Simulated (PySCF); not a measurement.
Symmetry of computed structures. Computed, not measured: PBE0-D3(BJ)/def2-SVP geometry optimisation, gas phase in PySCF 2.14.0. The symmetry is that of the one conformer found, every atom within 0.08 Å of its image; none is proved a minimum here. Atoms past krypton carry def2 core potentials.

Q: `[CH:1]#[C:2][B:3]([OH:4])[O:5][CH:6]1[CH2:7][CH2:8]1` with C2–B3–O4–H 180°, C2–B3–O5–C6 0°, B3–O5–C6–C7 146°: symmetry, top, dipole?

A: Cs; asymmetric top; symmetry number 1; 2 operations, which sort the 15 atoms into 12 sets; dipole 1.63 D, in the ab plane, which is the mirror.

Q: WSF4, `[F][W]([F])([F])([F])=[S]`: symmetry, top, dipole?

A: C4v; prolate symmetric top; symmetry number 4; 8 operations, which sort the 6 atoms into 3 sets; dipole 0.70 D, along the axis; A, B, C = 2078, 1825, 1825 MHz.

Q: What symmetry has `C[P+](C)(C)C`?

A: Td; spherical top; symmetry number 12; 24 operations, which sort the 17 atoms into 3 sets; dipole about the centre of mass forbidden by symmetry (computed 0.00 D); A, B, C = 3369, 3368, 3365 MHz.

Q: CrS2Cl2, `[S]=[Cr](=[S])([Cl])[Cl]`: symmetry, top, dipole?

A: C2v; asymmetric top; symmetry number 2; 4 operations, which sort the 5 atoms into 3 sets; dipole 1.00 D; A, B, C = 1493, 1351, 1287 MHz.

Q: What symmetry has `[CH:1]1=[C:2]([CH:3]2[CH2:4][CH2:5]2)[CH2:6][GeH2:7][CH2:8]1` with C1–C2–C3–C4 22°?

A: C1; near-prolate asymmetric top; symmetry number 1; this conformer is chiral (no improper operation); dipole 0.54 D; A, B, C = 3881, 725.8, 648.7 MHz.

Q: What symmetry has `[F:1][c:2]1[cH:3][cH:4][cH:5][c:6]2[cH:7][cH:8][nH:9][c:10]12`?

A: Cs; asymmetric top; symmetry number 1; 2 operations, which sort the 16 atoms into 16 sets; dipole 1.77 D, in the ab plane, which is the mirror; A, B, C = 2184, 1502, 890.1 MHz; heavy atoms equivalent by symmetry: none.

Timing: 6 timed runs behind this (PBE0-D3(BJ)/def2-SVP geometry optimisation; inputs of 5 to 20 atoms) took 33 s to 9.6 min of wall time each (median 71 s), on one thread of various Arm Neoverse and Intel Xeon processors (where recorded). Some hosts were shared, so the times are rough.
